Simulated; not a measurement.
AuCBrO⁺, that is Au(CO)Br with one electron fewer. Charge 1, multiplicity 2. Geometry r2SCAN-D4/def2-SVP; atoms count from 1.

Cartesian coordinates in Å:
```
Au 0.225 0.614 0.071
C -0.445 -1.217 -0.140
O -0.830 -2.267 -0.261
Br 1.051 2.870 0.330
```

In the def2 sets Au takes a core potential; there is no spin–orbit coupling. No other spin state of charge 1 was run.

**Question.** Estimate the Mulliken populations from the PBE0/def2-TZVP orbitals of the program.

**Answer.** 
```tsv
atom	charge (e)	spin (α − β)	d electrons
Au1	0.52	0.05	9.45
C2	0.10	0.00	–
O3	0.10	0.01	–
Br4	0.27	0.94	–
```
Mulliken values and Mayer orders depend strongly on the basis.

**Question.** Where does the spin sit?

**Answer.** Summed by element: Au 0.05, C 0.00, O 0.01, Br 0.94, of 1 unpaired in all. Largest on single atoms: Br4 0.94, Au1 0.05, O3 0.01.

**Question.** And the Mayer bond orders between bonded heavy atoms (over 0.3)?

**Answer.** Au1–C2 0.91 (1.96 Å); Au1–Br4 0.79 (2.42 Å); C2–O3 2.54 (1.13 Å).
